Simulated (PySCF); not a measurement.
**A series of tetrahedral complexes of Co(II)**

All values are computed with PySCF: state-averaged CASSCF of the d shell with SC-NEVPT2, spin-free X2C, triple-zeta basis on the metal and double-zeta on the ligands, mean-field spin-orbit coupling; model geometries with bond lengths from ionic radii.

```csv
complex,point group,M–L / Å,L–M–L / °,solvent
[Co(SH)4]2-,S4,2.37,109,water
[Co(NCH)4]2+,Td,2.04,109,none
[CoBr4]2-,Td,2.48,109,water
[Co(OH)4]2-,S4,1.96,109,water
```

(1) What are the ground states and moments?

In [Co(SH)4]2-, [Co(OH)4]2- the symmetry is lower than cubic, so the total splitting isn't 10Dq alone: it holds the effect of the lower symmetry too.

The tetrahedral shape is imposed. Real complexes may take another, with another ground state.

Results:

(1) 
```csv
complex,shell,ground state (NEVPT2),total orbital splitting (CASSCF fit) / cm⁻¹,μeff(300 K) / μB
[Co(SH)4]2-,d7,4B (from 4A2),4147,4.66
[Co(NCH)4]2+,d7,4A2,3629,4.51
[CoBr4]2-,d7,4A2,1965,4.82
[Co(OH)4]2-,d7,4B (from 4A2),4826,4.54
```

Time and hardware: 4 timed runs behind this (inputs of 5 to 13 atoms) took 7.8 to 25 s of wall time each, on one thread of AMD EPYC 9R45 or Arm Neoverse V2. The hosts were shared with other jobs, which can slow a run.
